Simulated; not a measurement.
The numbers below are computed, except where a source is named.
Species: Nd4+. Configuration: [Xe] 4f2. Code: a radial shooting solver on a logarithmic mesh with Libxc functionals. Model: scalar-relativistic Kohn-Sham, PBEsol, spin-polarised, spherical densities, finite nucleus; open shells are filled with parallel spins first (spin-orbit coupling, left out, can overturn this in heavy ions); Fermi nuclear charge, rms radius 4.9123 fm.

Normalised radial functions P(r) = r R(r), r in bohr:

| r | 4d up | 4f down |
|---|---|---|
| 0.0009576 | 0.0000 | 0.0000 |
| 0.001106 | 0.0000 | 0.0000 |
| 0.001267 | 0.0000 | 0.0000 |
| 0.001452 | 0.0000 | 0.0000 |
| 0.001663 | 0.0000 | 0.0000 |
| 0.001921 | 0.0000 | 0.0000 |
| 0.0022 | 0.0001 | 0.0000 |
| 0.002521 | 0.0001 | 0.0000 |
| 0.002888 | 0.0001 | 0.0000 |
| 0.003336 | 0.0002 | 0.0000 |
| 0.003821 | 0.0003 | 0.0000 |
| 0.004378 | 0.0004 | 0.0000 |
| 0.005056 | 0.0006 | 0.0000 |
| 0.005793 | 0.0008 | 0.0000 |
| 0.006637 | 0.0012 | 0.0000 |
| 0.007604 | 0.0017 | 0.0000 |
| 0.008781 | 0.0025 | 0.0000 |
| 0.01006 | 0.0037 | 0.0000 |
| 0.01153 | 0.0053 | 0.0000 |
| 0.01321 | 0.0076 | 0.0001 |
| 0.01525 | 0.0111 | 0.0001 |
| 0.01747 | 0.0158 | 0.0002 |
| 0.02002 | 0.0224 | 0.0003 |
| 0.02293 | 0.0316 | 0.0004 |
| 0.02649 | 0.0450 | 0.0007 |
| 0.03035 | 0.0624 | 0.0012 |
| 0.03477 | 0.0856 | 0.0019 |
| 0.04015 | 0.1182 | 0.0031 |
| 0.046 | 0.1582 | 0.0050 |
| 0.0527 | 0.2085 | 0.0078 |
| 0.06038 | 0.2702 | 0.0121 |
| 0.06973 | 0.3480 | 0.0191 |
| 0.07989 | 0.4316 | 0.0290 |
| 0.09153 | 0.5214 | 0.0432 |
| 0.1049 | 0.6106 | 0.0635 |
| 0.1211 | 0.6933 | 0.0937 |
| 0.1387 | 0.7463 | 0.1325 |
| 0.159 | 0.7590 | 0.1836 |
| 0.1836 | 0.7105 | 0.2531 |
| 0.2103 | 0.5925 | 0.3343 |
| 0.241 | 0.3979 | 0.4302 |
| 0.2761 | 0.1314 | 0.5384 |
| 0.3188 | -0.2090 | 0.6613 |
| 0.3653 | -0.5523 | 0.7775 |
| 0.4185 | -0.8749 | 0.8848 |
| 0.4794 | -1.1335 | 0.9729 |
| 0.5537 | -1.2980 | 1.0342 |
| 0.6344 | -1.3314 | 1.0546 |
| 0.7268 | -1.2512 | 1.0363 |
| 0.8327 | -1.0829 | 0.9814 |
| 0.9616 | -0.8508 | 0.8906 |
| 1.102 | -0.6225 | 0.7831 |
| 1.262 | -0.4179 | 0.6639 |
| 1.458 | -0.2476 | 0.5335 |
| 1.67 | -0.1359 | 0.4143 |
| 1.913 | -0.0666 | 0.3054 |
| 2.192 | -0.0286 | 0.2119 |
| 2.532 | -0.0100 | 0.1335 |
| 2.9 | -0.0031 | 0.0796 |
| 3.323 | -0.0008 | 0.0434 |
| 3.807 | -0.0002 | 0.0212 |
| 4.397 | 0.0000 | 0.0086 |
| 5.037 | 0.0000 | 0.0032 |

4d up: eigenvalue -168.35 eV, 1 radial node at r = 0.293 bohr, <r> = 0.698 bohr, 90 % of the charge inside 1.05 bohr. 4f down (empty): eigenvalue -48.950 eV, 0 radial nodes, <r> = 0.905 bohr, 90 % of the charge inside 1.51 bohr.

Run time: the run behind this took 0.24 s of wall time on one thread (processor not recorded).
